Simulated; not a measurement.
Species: the actinium ion Ac2+. Configuration: [Rn] 7s0.5 7p0.5 (fractional occupations, a model configuration). All-electron calculation, Dirac Kohn-Sham, AM05, spin-unpolarised, spherical densities, point nucleus; open shells fill j = l - 1/2 first. Program: a radial shooting solver on a logarithmic mesh with Libxc functionals.

Spin-orbit splittings of the eigenvalues, e(l+1/2) - e(l-1/2), with zeta = 2 splitting/(2l+1) and mean radii in bohr:

| shell | occ. | splitting (eV) | zeta (eV) | <r> j=l-1/2 | <r> j=l+1/2 |
|---|---|---|---|---|---|
| 2p | 6 | ? | ? | 0.04834 | 0.05816 |
| 3p | 6 | 741.5 | 494.3 | 0.1456 | 0.1633 |
| 3d | 10 | 153.0 | 61.20 | 0.1411 | 0.1464 |
| 4p | 6 | 190.2 | 126.8 | 0.3366 | 0.3727 |
| 4d | 10 | 35.25 | 14.10 | 0.3711 | 0.3821 |
| 4f | 14 | 8.880 | 2.537 | 0.3761 | 0.3817 |
| 5p | 6 | 42.89 | 28.59 | 0.7475 | 0.8281 |
| 5d | 10 | 6.203 | 2.481 | 0.9447 | 0.9744 |
| 6p | 6 | 7.007 | 4.671 | 1.785 | 2.002 |
| 7p | 0.5 | 1.159 | 0.7724 | 4.325 | 4.736 |

Estimate the 2p splitting.

Answer. 3248 eV (zeta = 2165 eV).

Run time: the run behind this took 0.19 s (wall time) on one thread (processor not recorded).
